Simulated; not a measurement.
Reactions of `CC(Cl)=CCF`.

Computed with an electronic-structure code on PBE0-D4/def2-TZVP structures; ΔE is electronic, products minus reactants. CCSD(T)/CBS adds triple-zeta CCSD(T) − MP2 to the extrapolated MP2 energy (def2 sets, frozen cores). This one scheme is used for every species, atoms too. Double bonds are as drawn, so ΔE can hold a change between cis and trans. DFT in def2-TZVPP. No spin–orbit coupling; open shells (•) take unrestricted orbitals. Spin–orbit coupling would lower the free atoms: a little for C, Cl, F. Each species was taken in one conformer, which may not be the lowest.

| reaction | HF/CBS(def2) (eV) | r2SCAN-D4 (eV) | CCSD(T)/CBS(def2) (eV) |
| --- | --- | --- | --- |
| `C/C(Cl)=C/CF` → `C=C(C)Cl` + `[CH]F` | 3.38 | 4.10 | 3.88 |
| `C/C(Cl)=C/CF` + H–F → `C/C(F)=C/CF` + HCl | -0.13 | 0.02 | 0.17 |
| `C/C(Cl)=C/CF` → `C/C(Cl)=C/F` + `[CH2]` (triplet) | 3.12 | 4.35 | 4.63 |
| `C/C(Cl)=C/CF` → `CC/C=C(\F)Cl` | 0.15 | 0.05 | 0.12 |
| `C/C(Cl)=C/CF` + `BNC` → `BN(C)CF` + `C=C(C)Cl` | 0.03 | 0.06 | 0.05 |
| `C/C(Cl)=C/CF` → 4 C• + Cl• + F• + 6 H• | 36.44 | 49.91 | 49.60 |
| `C/C(Cl)=C/CF` + H₂ → `C=C(C)Cl` + `CF` | -0.72 | -0.42 | -0.46 |
| `C/C(Cl)=C/CF` + H₂O → `C/C(Cl)=C/CO` + H–F | 0.11 | 0.05 | 0.00 |
| `C/C(Cl)=C/CF` → `C=CCC(F)Cl` | 0.02 | 0.09 | 0.05 |
| `C/C(Cl)=C/CF` + HCl → `C/C(Cl)=C\Cl` + `CF` | 0.42 | 0.38 | 0.40 |

Largest T1 diagnostic: 0.018, for `[CH]F`.

Wall times of runs on species here (2 to 13 atoms): PBE0-D4/def2-TZVPP single point (17 runs), 0.05 to 10 s each on 2 to 4 threads, plus one NVIDIA H100 GPU for one of the runs; PBE0-D4/def2-TZVP relaxation (17 runs), 0.15 to 51 s each on 2 to 4 threads, plus one NVIDIA H100 GPU for 2 of the runs. They ran on various AMD EPYC, Arm Neoverse and Intel Xeon processors (where recorded). Some hosts and some GPUs were shared, and the program was a development build.
